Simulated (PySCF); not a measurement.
Zn(Cl)(SH) (ClHSZn), SMILES [SH][Zn][Cl]. Heavy atoms are numbered as in [Zn:1]([Cl:2])[SH:3]. Hydrogens are named by the atom that carries them.

Coordinates come from a B3LYP-D3(BJ)/def2-TZVP optimisation. One conformer was computed; it need not be the lowest.

Calculation: B3LYP/def2-TZVPD in PySCF.

Mulliken values depend strongly on the basis, most of all with diffuse functions as here. ESP charges are fitted to the potential on shells at 1.4 to 2.0 van der Waals radii. Atomic charges (e), one atom of each kind:

| atom | Mulliken | meta-Löwdin | IAO | ESP fit |
|---|---|---|---|---|
| Zn1 | 0.22 | 1.18 | 1.28 | 0.58 |
| Cl2 | -0.18 | -0.66 | -0.70 | -0.35 |
| S3 (SH) | -0.18 | -0.63 | -0.68 | -0.36 |
| H on S3 | 0.14 | 0.10 | 0.10 | 0.13 |
